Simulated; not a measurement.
The gradient vanishes at this geometry of TiHCl3.

```xyz
5

Ti     0.0000     0.0369     0.0000
Cl     2.1919    -0.3428     0.0000
Cl     0.0000     2.3141     0.0000
Cl    -2.1919    -0.3428     0.0000
H      0.0000    -1.6655     0.0000
```
Charge 0, spin multiplicity 1.

### Question
A frequency calculation with PBE/def2-TZVP, restricted as run follows. What does it show?

### Answer
Saddle of order 2, 808i, 65i cm⁻¹. Vibrational wavenumbers (cm⁻¹): 808i, 65i, 97, 140, 343, 393 (the lowest ones). The lowest imaginary mode moves mainly H5. Stepping along it and relaxing lowers the energy by 50.0 kcal/mol: the bonds are kept, in a shape that is four-coordinate with largest angles of 115° and 115° (that point against this one: Cl–Ti 2.18 against 2.22/2.28 Å; H–Ti–Cl angles differing by up to 77°), and the point group is then C3v (minimum).
